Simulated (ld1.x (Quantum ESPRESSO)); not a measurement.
## Building the ultrasoft potential for samarium (PBEsol, scalar-relativistic).

Sm, ultrasoft, made with ld1.x (Quantum ESPRESSO) 7.5 (PBEsol, scalar-relativistic). Core [Kr] 4d10, reference 4f6 5s2 5p6 5d0 6s2 6p0. Waves: 5s (bound): rcut 1.80, rcutus 2.15 bohr; 6s (bound): rcut 1.80, rcutus 2.15 bohr; 5p (bound): rcut 2.20, rcutus 2.65 bohr; 6p (bound, empty): rcut 2.20, rcutus 2.65 bohr; 5d (bound, empty): rcut 1.65, rcutus 2.25 bohr; 5d channel at 0.95 Ry: rcut 1.65, rcutus 2.25 bohr; 4f (bound): rcut 0.95, rcutus 1.25 bohr; 4f channel at 0.25 Ry: rcut 0.95, rcutus 1.25 bohr. Local part: all-electron potential smoothed inside 2.45 bohr (lloc = -2). Core correction: none. Augmentation charge: built from norm-conserving waves at rcut, not smoothed further.

All-electron outer shells of the reference configuration (PBEsol, scalar-relativistic, ld1.x):

```csv
shell,level (eV),outermost node (bohr),outermost maximum (bohr)
4p,-247.18,0.30,0.56
4d,-128.69,0.28,0.59
5s,-43.30,0.69,1.27
5p,-23.25,0.74,1.43
6s,-3.60,1.70,3.66
4f,-2.51,–,0.61
5d,-1.70,0.84,2.17
6p,-1.19,2.06,4.94
```

Q: Does the generator finish with these settings?

A: Yes, a potential is produced.

Q: Is the overlap operator S = 1 + Σ q|β⟩⟨β| positive definite (Bessel basis up to 400 Ry)?

A: Yes: its lowest eigenvalue is 0.15 (s channel).

Its largest configuration-test error is +621 meV (4f6 5s2 5p6 5d0 6s1 6p0). Test run stopped at test 2 of 7 (negative rho).

A Bessel basis up to 400 Ry misses an occupied level by 0.59 Ry, so cutoffs and ghosts were not judged. The potential misses its own reference levels by up to 1.4 eV, so it is not fit for use.

Time and hardware: the run behind this took 1.9 s on one thread (processor not recorded).
